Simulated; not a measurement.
Job for Co(Cp)(CO)2 (C₇H₅CoO₂), SMILES [O+]#[C-]->[Co+]<-[C-]#[O+].c1cc[cH-]c1 (of its parts, which are bonded in the computed structure), neutral, multiplicity 1, PBE0/def2-SVPD. The structure is a stationary point at PBE0-D3(BJ)/def2-SVP. The spin state was assumed, not searched. The isomer is the one that the SMILES or the coordinates give; other isomers of the formula were not compared.

Input:
```yaml
crystal:
  periodic: [false, false, false]
  atoms:
    - {symbol: Co, position_ang: [0.09335128, 0.05541559, 0.10848750]}
    - {symbol: C, position_ang: [-0.39544532, -1.62943904, -0.98741735]}
    - {symbol: C, position_ang: [0.00549433, -0.61296098, -1.88598824]}
    - {symbol: C, position_ang: [-0.85486572, 0.49987022, -1.66092083]}
    - {symbol: C, position_ang: [-1.84848115, 0.13459132, -0.69100392]}
    - {symbol: C, position_ang: [-1.55519136, -1.17346227, -0.26254416]}
    - {symbol: H, position_ang: [0.07471780, -2.60526427, -0.87344445]}
    - {symbol: H, position_ang: [0.84419689, -0.65133339, -2.57792188]}
    - {symbol: H, position_ang: [-0.79688066, 1.46011859, -2.17224936]}
    - {symbol: H, position_ang: [-2.65419109, 0.77122314, -0.33072764]}
    - {symbol: H, position_ang: [-2.09584851, -1.74376271, 0.49086677]}
    - {symbol: O, position_ang: [1.08479576, 2.69191380, 0.67931121]}
    - {symbol: C, position_ang: [0.69463409, 1.63582273, 0.46361468]}
    - {symbol: O, position_ang: [1.45710739, -1.16988467, 2.32282685]}
    - {symbol: C, position_ang: [0.91590445, -0.67166114, 1.44379469]}
basis:
  gaussian:
    orbitals: def2-SVPD
hamiltonian:
  xc: {name: PBE0}
```

Log of the run:

```
WARN dft: RAYON_NUM_THREADS=2 ignored (pool sized by the plan → 2); use --threads N
Functional definition: PBE0
integrals: 0.34 GiB planned
2319 factors; their error is unknown
mean field: 2.79 GiB planned
mean field evaluation 1: about -49017.3487 eV, gradient 8.5e1 eV
mean field evaluation 2: about -48631.4245 eV, gradient 4.1e2 eV
mean field evaluation 4: about -49023.0836 eV, gradient 7.4e1 eV
mean field evaluation 8: about -49026.0145 eV, gradient 6.1e1 eV
mean field evaluation 16: about -49030.7343 eV, gradient 2.0e-5 eV
mean field -49030.73433109 eV, -1801.8462524423 hartree, gradient 2.0e-5 eV, S^2 0.000000; 0 other end points of the search recorded, 0 dependent functions left out
reference -49030.73438516 eV, -1801.8462544291 hartree; 45, 45 occupied and 215, 215 virtual orbitals, 2319 factors
Total energy: -49030.73438516 eV, -1801.8462544291 hartree
```

Self-consistency was reached.

Cost: about 30 core-seconds (a rough figure).
